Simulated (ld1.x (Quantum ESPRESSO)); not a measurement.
**mercury: ultrasoft pseudisation with PBE, scalar-relativistic reference atom.**

Hg, ultrasoft, made with ld1.x (Quantum ESPRESSO) 7.5 (PBE, scalar-relativistic). Core [Xe] 4f14, reference 5d10 6s1.75 6p0.25. Waves: 6s (bound): rcut 1.65, rcutus 2.25 bohr; 6s channel at -0.15 Ry: rcut 1.65, rcutus 2.25 bohr; 6p (bound): rcut 2.80, rcutus 3.65 bohr; 6p channel at 1.55 Ry: rcut 2.80, rcutus 3.65 bohr; 5d (bound): rcut 1.70, rcutus 2.05 bohr; 5d channel at 3.4 Ry: rcut 1.70, rcutus 2.05 bohr. Local part: all-electron potential smoothed inside 1.55 bohr (lloc = -2). Core correction: Bessel-smoothed model core inside 1.60 bohr. Augmentation charge: PSQ, inside the norm-conserving radii.

All-electron outer shells of the reference configuration (PBE, scalar-relativistic, ld1.x):

| shell | level (eV) | outermost node (bohr) | outermost maximum (bohr) |
| --- | --- | --- | --- |
| 4f | -96.50 | – | 0.37 |
| 5p | -67.14 | 0.51 | 0.93 |
| 5d | -10.46 | 0.55 | 1.17 |
| 6s | -7.26 | 1.08 | 2.18 |
| 6p | -1.37 | 1.28 | 3.30 |

**Question.** Does the generator finish with these settings?

**Answer.** Yes, a potential is produced and its reference levels are reproduced.

**Question.** Estimate the cutoffs (Ry, on a coarse ladder) from which the occupation-weighted sum of valence levels, in a spherical-Bessel basis at the reference potential, stays within 10 and 1 mRy of its value at 400 Ry.

**Answer.** 30 Ry and 45 Ry.

**Question.** What does a ghost test show?

**Answer.** No extra level below or beside the all-electron valence levels (s, p, d, f tested). The logarithmic derivative shows an extra or strongly shifted pseudo pole above the reference energy (s near 1.04 Ry).

**Question.** Is the overlap operator S = 1 + Σ q|β⟩⟨β| positive definite (Bessel basis up to 400 Ry)?

**Answer.** Yes: its lowest eigenvalue is 0.29 (p channel).

**Question.** Which valence shell sets the plane-wave cutoff?

**Answer.** 5d: its level needs 30 Ry to come within 1 mRy, against 8 Ry for 6s.

Its largest configuration-test error is -8.4 meV (5d10 6s1 6p0). Test run stopped at test 3 of 7 (negative rho).

Timing: the calculation behind this took 1.5 s of wall time on one thread (processor not recorded).
